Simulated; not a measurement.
Reactions of `B[SiH](F)[SeH]`.

Isolated molecules relaxed with PBE0-D4/def2-TZVP; ΔE leaves out vibrations. CBS: MP2 limit from def2 TZ/QZ plus the TZ coupled-cluster correction, frozen cores. This one scheme is used for every species. Double bonds are as drawn, so ΔE can hold a change between cis and trans. Elements past krypton have def2 core potentials. For Br, Hf, I, Se outer-core shells are correlated without core-valence functions, which leaves a few kJ/mol of doubt a bond. Scalar relativity is left out up to krypton. One conformer a species, not always the lowest. Close contacts that the SMILES don't draw, and that count in the energies: Se···B 2.25 Å in `B[SiH](F)[SeH]`; I···B 2.62 Å in `B[SiH](F)I`; Br···B 2.66 Å in `B[SiH](F)Br`.

(1) Order these by ΔE at CCSD(T)/CBS, lowest first. (Best estimate.)
A. `B[SiH](F)[SeH]` + H₂O → `O[SiH](F)[SeH]` + BH₃
B. `B[SiH](F)[SeH]` + CH₄ → `C[SiH](F)[SeH]` + BH₃
C. `B[SiH](F)[SeH]` + `C[N](C)[Hf]([F])([Cl])[I]` → `B[SiH](F)I` + `C[N](C)[Hf]([F])([Cl])[SeH]`
D. `B[SiH](F)[SeH]` + `O=C=CF` → `BC=C=O` + `F[SiH](F)[SeH]`
E. `B[SiH](F)[SeH]` + CH₃OH → `B[SiH](F)OC` + H₂Se
F. `B[SiH](F)[SeH]` + HBr → `B[SiH](F)Br` + H₂Se
G. `B[SiH](F)[SeH]` + `C/C=C(\N)O` → `N[SiH](F)[SeH]` + `B/C(O)=C/C`

Largest T1 diagnostic: 0.017, for `BC=C=O`.

Answers

(1) D (-95.5 kcal/mol), G (-36.9 kcal/mol), A (-27.3 kcal/mol), E (-5.9 kcal/mol), F (-3.8 kcal/mol), B (-1.8 kcal/mol), C (+7.5 kcal/mol).

Wall-clock times of runs on species here: PBE0-D4/def2-TZVP vibrational analysis (17 runs), 0.8 s to 4.3 min each. They ran on 2 to 4 threads of various AMD EPYC, Arm Neoverse and Intel Xeon processors (where recorded), plus one NVIDIA H100 GPU for 2 of the runs. Some shared hosts and GPUs; development build.
